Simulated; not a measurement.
Lv I, 116 electrons, occupied as [Rn] 5f14 6d10 7s2 7p4 (a chosen configuration; the ground configuration is not known).

All-electron calculation, scalar-relativistic Kohn-Sham, LDA (Slater exchange, Perdew-Wang correlation), spin-unpolarised, spherical densities, finite nucleus; Fermi nuclear charge, rms radius 6.12 fm (estimated from 0.836 A^(1/3) + 0.57 fm). Program: a radial shooting solver on a logarithmic mesh with Libxc functionals.

Energy parts (eV):
total: -1404667.52
kinetic: 1922273.29
electron-nucleus: -3800397.92
Hartree: 492687.94
exchange-correlation: -19230.83

Orbitals (lengths in bohr, moments of r in powers of bohr; <r^-3> diverges for s and p1/2):
| orbital | occ. | eigenvalue (eV) | <r^-3> | <r^2> | <1/r> | <r^4> |
|---|---|---|---|---|---|---|
| 1s | 2 | -211842.0 | - | 0.0001235 | 206.1 | 4.928e-08 |
| 2s | 2 | -43930.55 | - | 0.001786 | 48.62 | 5.836e-06 |
| 2p | 6 | -32109.93 | 138200 | 0.001944 | 32.96 | 7.703e-06 |
| 3s | 2 | -11885.89 | - | 0.01173 | 17.11 | 0.0002101 |
| 3p | 6 | -8749.274 | 36960 | 0.01457 | 12.92 | 0.0003328 |
| 3d | 10 | -6985.813 | 3062 | 0.01255 | 11.53 | 0.0002726 |
| 4s | 2 | -3464.536 | - | 0.05231 | 7.453 | 0.003900 |
| 4p | 6 | -2451.331 | 10900 | 0.06807 | 5.900 | 0.006680 |
| 4d | 10 | -1782.073 | 855.6 | 0.07359 | 5.253 | 0.008153 |
| 4f | 14 | -1179.380 | 200.9 | 0.06586 | 4.881 | 0.007231 |
| 5s | 2 | -938.8556 | - | 0.1986 | 3.551 | 0.05457 |
| 5p | 6 | -597.2614 | 3218 | 0.2724 | 2.847 | 0.1039 |
| 5d | 10 | -349.7387 | 225.8 | 0.3461 | 2.436 | 0.1738 |
| 5f | 14 | -125.9400 | 40.67 | 0.4732 | 2.020 | 0.3605 |
| 6s | 2 | -191.4594 | - | 0.7864 | 1.651 | 0.8567 |
| 6p | 6 | -94.6537 | 713.7 | 1.229 | 1.266 | 2.152 |
| 6d | 10 | -26.5624 | 33.68 | 2.249 | 0.9230 | 8.015 |
| 7s | 2 | -21.7193 | - | 4.286 | 0.6601 | 27.26 |
| 7p | 4 | -5.4139 | 65.76 | 10.54 | 0.4153 | 184.1 |

The highest occupied level is 7p at -5.414 eV. The density falls to 0.001 e/bohr^3 at r = 4.91 bohr. The electron density at the nucleus is 5.886e+07 e/bohr^3 (large components only). Summed over all electrons, <r^2> = 96.72 bohr^2, which gives a Langevin (diamagnetic) susceptibility term of -76.6 x 10^-6 cm^3/mol.

Cost: the calculation behind this took 0.22 s of wall time on one thread (processor not recorded).
